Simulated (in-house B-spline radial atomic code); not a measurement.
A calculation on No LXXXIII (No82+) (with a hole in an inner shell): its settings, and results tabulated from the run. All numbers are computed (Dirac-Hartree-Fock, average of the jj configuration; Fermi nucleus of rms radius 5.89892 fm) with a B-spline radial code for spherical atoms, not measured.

In the input, a minus or plus after the letter marks the j = l - 1/2 or j = l + 1/2 subshell.

Command:
```bash
python run_scf.py task.json out
```
Settings (nuclear radius in fm, mass in u):
```
Z                102
configuration    1s2 2s2 2p-2 2p+3 3s2 3p6 3d3
hamiltonian      dirac
method           hf
spin_polarised   False
nucleus          fermi
rms_radius       5.89892
atomic_mass      259.101
speed_of_light   137.035999084
```

Output (hartree, bohr):
```
 radial grid: 52 intervals, B-splines of order 8, outer radius 0.8343 bohr

 iter        energy (Eh)    residual
    1      -27528.619318    1.99e+01
    2      -27599.214518    9.09e-01
    3      -27599.340425    4.33e-01
    4      -27599.368870    2.06e-01
    5      -27599.377156    9.96e-03
    6      -27599.377176    1.43e-05
    7      -27599.377176    2.00e-07

 total energy                    -27599.37718
 kinetic                           38305.7064
 electron-nucleus                 -68169.6656
 electron-electron                  2264.5820

 first-order corrections (not in the total)
   Gaunt                            48.8059
   retardation                      -4.4133
   frequency dependence             -1.2374
   self-energy                      52.9295
   Uehling                         -15.9010
   Wichmann-Kroll                    0.9396
   recoil                            0.0375

 orbital      occ     eigenvalue          <r>       <r^2>       <1/r>     <1/r^3>     <1/r^2>       r_max    small
 1s1/2      2.000     -5812.8340    0.0116131 0.000192602     149.464           -     66927.3    0.006636  1.63e-01
 2s1/2      2.000     -1354.0938    0.0473997  0.00273493     39.1515           -     11967.4     0.04093  3.98e-02
 2p1/2      2.000     -1323.6002     0.037703  0.00182847      39.153           -     4006.11     0.02819  4.00e-02
 2p3/2      3.000     -1080.1971    0.0492045  0.00295125     25.9448     52825.3     926.952     0.03837  3.24e-02
 3s1/2      2.000      -523.1756     0.119438   0.0164607       14.76           -     3140.22      0.1134  1.51e-02
 3p1/2      2.000      -509.9575     0.110803   0.0144358     14.6806           -     1109.58      0.1038  1.51e-02
 3p3/2      4.000      -445.1383     0.128401   0.0191767     11.1569     15797.2     269.155      0.1221  1.31e-02
 3d3/2      1.200      -429.9801     0.108854   0.0137646     10.9888     2895.53     151.504      0.0917  1.28e-02
 3d5/2      1.800      -416.8625      0.11404   0.0149903     10.3405     2084.57     130.097      0.0964  1.23e-02
```

Cost of the run: 0.45 s on 1 thread of Intel(R) Xeon(R) Platinum 8259CL CPU @ 2.50GHz, on a shared host.

For the Dirac Hamiltonian the kinetic term is c α·p + (β - 1)c².
